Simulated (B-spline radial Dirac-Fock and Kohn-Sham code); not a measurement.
Level of theory: relativistic Hartree-Fock (Dirac-Fock) wave functions, averaged over the configuration; a B-spline atomic structure program.

Q: This computed X-ray form factor belongs to an atom or ion in its tabulated ground configuration. Which?

| sin θ/λ (Å⁻¹) | f₀ |
| --- | --- |
| 0.05 | 11.992 |
| 0.4 | 11.531 |
| 0.6 | 11.002 |
| 0.7 | 10.689 |
| 0.8 | 10.353 |
| 1 | 9.646 |
| 1.2 | 8.935 |
| 1.6 | 7.626 |
| 3.5 | 3.513 |

A: Rh³³⁺, with 12 electrons in [Ne] 3s2. f₀ tends to the number of electrons as s goes to zero, which the first rows give only roughly, and the rate of fall reflects the nuclear charge, 45.

Q: This computed X-ray form factor belongs to an atom or ion in its tabulated ground configuration. Which?

| sin θ/λ (Å⁻¹) | f₀ |
| --- | --- |
| 0.3 | 35.448 |
| 0.6 | 33.881 |
| 0.8 | 32.388 |
| 1.1 | 29.711 |
| 2 | 21.353 |
| 2.5 | 17.760 |
| 3 | 15.015 |
| 3.5 | 12.850 |
| 6 | 6.463 |

A: Sg⁷⁰⁺, with 36 electrons in [Ar] 3d10 4s2 4p6. f₀ tends to the number of electrons as s goes to zero, which the first rows give only roughly, and the rate of fall reflects the nuclear charge, 106.

Q: This computed X-ray form factor belongs to an atom or ion in its tabulated ground configuration. Which?

| sin θ/λ (Å⁻¹) | f₀ |
| --- | --- |
| 0.05 | 16.954 |
| 0.25 | 15.908 |
| 0.4 | 14.438 |
| 0.45 | 13.875 |
| 0.5 | 13.294 |
| 0.6 | 12.123 |
| 1.1 | 7.691 |
| 1.4 | 6.384 |
| 4 | 1.637 |

A: As¹⁶⁺, with 17 electrons in [Ne] 3s2 3p5. f₀ tends to the number of electrons as s goes to zero, which the first rows give only roughly, and the rate of fall reflects the nuclear charge, 33.

Q: This computed X-ray form factor belongs to an atom or ion in its tabulated ground configuration. Which?

```
sin θ/λ (Å⁻¹)     f₀
         0.13  2.000
         0.65  1.998
         0.96  1.996
         1.17  1.995
         1.43  1.992
         1.74  1.988
         2.12  1.983
         2.58  1.975
         3.14  1.963
```

A: U⁹⁰⁺, with 2 electrons in 1s2. f₀ tends to the number of electrons as s goes to zero, which the first rows give only roughly, and the rate of fall reflects the nuclear charge, 92.

Q: This computed X-ray form factor belongs to an atom or ion in its tabulated ground configuration. Which?

```
sin θ/λ (Å⁻¹)      f₀
          0.4  11.172
         0.45  10.974
          0.6  10.313
          0.7   9.839
          0.9   8.888
          1.2   7.590
          1.8   5.565
            2   5.000
            3   2.815
```

A: Br²³⁺, with 12 electrons in [Ne] 3s2. f₀ tends to the number of electrons as s goes to zero, which the first rows give only roughly, and the rate of fall reflects the nuclear charge, 35.
